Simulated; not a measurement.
Results of a calculation; reference values are marked as such.
Rn II, configuration [Xe] 4f14 5d8 6s2 6p5 6d2 (not the ground configuration). Level of theory: scalar-relativistic Kohn-Sham, r2SCAN, spin-unpolarised, spherical densities, finite nucleus; meta-GGA in the generalised Kohn-Sham scheme; Fermi nuclear charge, rms radius 5.6915 fm (a radial shooting solver on a logarithmic mesh with Libxc functionals).

Unscreened Slater integrals over Kohn-Sham orbitals (eV).

| integral | value |
|---|---|
| F0(6d,6d) | 7.0817 |
| F2(6d,6d) | 3.6886 |
| F4(6d,6d) | 2.4328 |
| F0(6d,6p) | 8.4576 |
| F2(6d,6p) | 3.7885 |
| G1(6d,6p) | 3.8928 |
| G3(6d,6p) | 2.4392 |
| F0(6d,6s) | 8.7731 |
| G2(6d,6s) | 1.8425 |
| F0(6d,5d) | 9.2364 |
| F2(6d,5d) | 1.8531 |
| F4(6d,5d) | 0.76899 |
| G0(6d,5d) | 0.34320 |
| G2(6d,5d) | 0.44437 |
| G4(6d,5d) | 0.37574 |
| F0(6p,6p) | 11.532 |
| F2(6p,6p) | 6.3011 |
| F0(6p,6s) | 12.559 |
| G1(6p,6s) | 7.9200 |
| F0(6p,5d) | 14.076 |
| F2(6p,5d) | 4.6957 |
| G1(6p,5d) | 1.5205 |
| G3(6p,5d) | 1.4071 |
| F0(6s,6s) | 14.062 |
| F0(6s,5d) | 16.573 |
| G2(6s,5d) | 3.0223 |
| F0(5d,5d) | 23.526 |
| F2(5d,5d) | 12.474 |
| F4(5d,5d) | 8.4530 |

Derived for the open shells (J is the average intra-shell exchange parameter used in DFT+U). 5d: Racah B = F2/49 - 5 F4/441 = 0.1587 eV, C = 35 F4/441 = 0.6709 eV, C/B = 4.23, F4/F2 = 0.678, J = (F2 + F4)/14 = 1.495 eV. 6p: J = F2/5 = 1.260 eV. 6d: Racah B = F2/49 - 5 F4/441 = 0.04769 eV, C = 35 F4/441 = 0.1931 eV, C/B = 4.05, F4/F2 = 0.660, J = (F2 + F4)/14 = 0.4372 eV.

The run behind this took 0.14 s of wall time on one thread (processor not recorded).
